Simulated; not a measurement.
Program: an electronic-structure code. Geometries: PBE0-D4/def2-TZVP. ΔE: electronic, gas phase. CBS: MP2 limit from def2 TZ/QZ plus the TZ coupled-cluster correction, frozen cores. Double bonds are as drawn, so ΔE can hold a change between cis and trans. DFT in def2-TZVPP. For Ti outer-core shells are correlated without core-valence functions, which leaves a few kJ/mol of doubt a bond. Scalar relativity is left out up to krypton. Each species was taken in one conformer, which may not be the lowest.

Reaction (redistribution): `[OH][Ti]([OH])([OH])[Cl]` + `N/C=C/[SiH3]` → `[NH2][Ti]([OH])([OH])[Cl]` + `O/C=C/[SiH3]`

```csv
level,ΔE (kJ/mol)
revPBE-D4,69.6
r2SCAN-D4,72.3
revPBE,69.4
r2SCAN,72.4
PBE0,70.8
MP2/def2-TZVPP,69.0
SCS-MP2/def2-TZVPP,67.5
CCSD/def2-TZVPP,66.0
```

Problem. What does CCSD(T)/CBS give? (An estimate is asked.)

Solution. The program gave: +64.1 kJ/mol. The listed levels differ from it by 5.5, 8.2, 5.3, 8.3, 6.7, 4.9, 3.4, 1.9 kJ/mol.

Problem. What do rigid-rotor, harmonic-oscillator terms from PBE0-D4/def2-TZVP frequencies (298.15 K, 1 bar) make of the CCSD(T)/CBS value? (An estimate is asked.)

Solution. The calculation gave: ΔZPE = +0.9 kJ/mol, ΔH = +64.1 kJ/mol, ΔS = -7 J/(mol·K), ΔG = +66.1 kJ/mol.

Largest T1 diagnostic among the species: 0.024, so the coupled-cluster value is less sure than usual.

Leaving LDA and LC-ωPBE aside and taking each functional with its dispersion term where it has one, the values, not all of them listed here, spread over 3.9 kJ/mol, from ωB97M-V to r2SCAN-D4. At CCSD(T), def2-SVP lies +6.1 kJ/mol from the extrapolated value and def2-TZVPP +0.3 kJ/mol.

CCSD(T)/CBS has its own doubt, a few kJ/mol and more with outer-core shells, so smaller differences from it don't rank the levels.

Wall times of runs on species here (8 to 11 atoms): revPBE-D4/def2-TZVPP single point (4 runs), 1 to 3.9 s each on 2 to 4 threads; PBE0-D4/def2-TZVPP single point (4 runs), 1.2 to 6.5 s each on 2 to 4 threads; wB97M-V/def2-TZVPP single point (4 runs), 4.5 to 20 s each on 2 to 4 threads; CCSD(T)/def2-TZVPP single point (4 runs), 4.9 s to 5.3 min each on 2 to 4 threads, plus one NVIDIA H100 GPU for one of the runs. They ran on various AMD EPYC and Arm Neoverse processors. The hosts and some GPUs were shared, so the times are rough. The program was a development build.
